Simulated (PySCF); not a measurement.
germanium monoxide (GeO), SMILES [Ge]=[O] (connectivity only; charge and spin as stated), neutral, multiplicity 1. Atoms are numbered in the order given.

```xyz
2

Ge     0.0000     0.0000    -0.3266
O      0.0000     0.0000     1.3063
```

The structure is a stationary point at B3LYP-D3(BJ)/def2-TZVPD.

Level of theory: PySCF with PBE0/def2-TZVPD.

Mulliken values depend strongly on the basis, most of all with diffuse functions as here. ESP charges are fitted to the potential on shells at 1.4 to 2.0 van der Waals radii. Atomic charges (e):

```json
[
 {"atom": "Ge1", "IAO": "0.69", "meta-Löwdin": "0.66", "Mulliken": "0.46", "ESP fit": "(withheld)"},
 {"atom": "O2", "IAO": "-0.69", "meta-Löwdin": "-0.66", "Mulliken": "-0.46", "ESP fit": "(withheld)"}
]
```

Fill in the missing entries. (Estimate from the structure and the level; the computed values follow.)


- Ge1, ESP fit: 0.47
- O2, ESP fit: -0.47
